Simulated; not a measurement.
Program: an electronic-structure code. Geometries: PBE0-D4/def2-TZVP. ΔE: electronic, gas phase. CCSD(T)/CBS adds triple-zeta CCSD(T) − MP2 to the extrapolated MP2 energy (def2 sets, frozen cores). def2 core potentials past Kr. For Se, Sn outer-core shells are correlated without core-valence functions, which leaves a few kJ/mol of doubt a bond. Scalar relativity is left out up to krypton. One conformer a species, not always the lowest.

Reaction (redistribution): `C[O][Sn][F]` + `[NH2][AlH][SeH]` → `[NH2][Sn][F]` + `C[O][AlH][SeH]`

`C[O][Sn][F]`:

```xyz
7

C     0.601    0.548   -0.276
O     0.471   -0.852   -0.349
Sn   -0.980   -1.973    0.338
F    -2.044   -0.513    1.077
H    -0.248    1.023    0.226
H     1.515    0.805    0.270
H     0.685    0.961   -1.286
```

`[NH2][AlH][SeH]`:

Z-matrix (Å, degrees):
```
N
Al 1 1.762
H 1 1.007 2 123.9
H 1 1.007 2 125.8 3 -180.0
Se 2 2.323 1 117.5 3 179.9
H 2 1.577 1 120.7 3 -0.1
H 5 1.469 2 90.6 1 179.7
```

`[NH2][Sn][F]`:

Z-matrix (Å, degrees):
```
N
Sn 1 2.003
H 1 1.010 2 121.8
H 1 1.008 2 126.2 3 180.0
F 2 1.951 1 92.0 3 0.0
```

`C[O][AlH][SeH]`:

```xyz
9

C     0.543   -0.701    1.130
O     0.032   -0.948   -0.144
Al   -0.597   -0.076   -1.433
Se   -0.776    2.236   -1.328
H     1.586   -1.028    1.187
H     0.507    0.362    1.401
H    -0.028   -1.259    1.878
H    -1.065   -0.851   -2.715
H    -0.201    2.266    0.024
```

| level | ΔE (kJ/mol) |
| --- | --- |
| MP2/def2-QZVPP | -8.8 |
| MP2/CBS(def2) | -7.4 |

Task: What does CCSD(T)/CBS give? (Best estimate.)

Result: the program gave: -8.1 kJ/mol. The listed levels differ from it by -0.7, 0.7 kJ/mol.

Largest T1 diagnostic among the species: 0.017.

In def2-TZVPP, CCSD(T) changes the Hartree–Fock value by +5.4 kJ/mol (the triples alone add +1.3 kJ/mol) and MP2 changes it by +6.1 kJ/mol. From PBE to PBE0 (25 % exact exchange), in def2-TZVPP and without D4, ΔE moves by −3.8 kJ/mol.

CCSD(T)/CBS has its own doubt, a few kJ/mol and more with outer-core shells, so smaller differences from it don't rank the levels.

Wall-clock times of runs on species here (5 to 9 atoms): PBE0-D4/def2-TZVPP single point (4 runs), 0.9 to 2.5 s each on 2 to 4 threads; CCSD(T)/def2-QZVPP single point, 14 s on one NVIDIA H100 GPU, with 2 threads; PBE0-D4/def2-TZVP relaxation (4 runs), 13 to 26 s each on 2 to 4 threads; PBE0-D4/def2-TZVP vibrational analysis (3 runs), 23 s to 2.2 min each on 2 threads. They ran on AMD EPYC 7R13 or Arm Neoverse V2 (where recorded). Some hosts and some GPUs were shared, so the times are rough. The program was a development build.
